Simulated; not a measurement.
Values are calculated unless marked as measured or tabulated.
Exchange energies: the exact (Fock) value of the Kohn-Sham orbitals and density-functional approximations, in hartree. Species: Rb4+ [Ar] 3d10 4s2 4p3; Cd [Kr] 4d10 5s2; Mg [Ne] 3s2; Ar [Ar]. Level of theory: non-relativistic Kohn-Sham, LDA (Slater exchange, Perdew-Wang correlation), spin-polarised, spherical densities, point nucleus (a radial shooting solver on a logarithmic mesh with Libxc functionals). Every spin shell is full or empty, so the densities are truly spherical. Functionals are evaluated on that one density, not self-consistently.

| functional | Rb4+ | Cd | Mg | Ar |
|---|---|---|---|---|
| exact | -96.4189 | -148.688 | -15.9138 | -30.0926 |
| LDA | -91.116 | -141.44 | -14.563 | -27.812 |
| B88 | -96.498 | -148.80 | -15.945 | -30.092 |
| PBEsol | -94.012 | -145.35 | -15.349 | -29.084 |
| PW86 | -96.447 | -148.51 | -16.051 | -30.227 |
| AM05 | -91.557 | -141.94 | -14.752 | -28.078 |
| G96 | -96.761 | -149.27 | -15.948 | -30.124 |
| EV93 | -96.435 | -148.35 | -16.221 | -30.383 |
| revTPSS | -95.643 | -147.40 | -15.891 | -29.941 |
| r2SCAN | -96.396 | -148.60 | -15.939 | -30.105 |
| Tao-Mo | -95.772 | -147.57 | -15.947 | -30.036 |

Run times: 4 timed runs behind this took 0.14 to 0.24 s of wall time each, on one thread (processor not recorded).
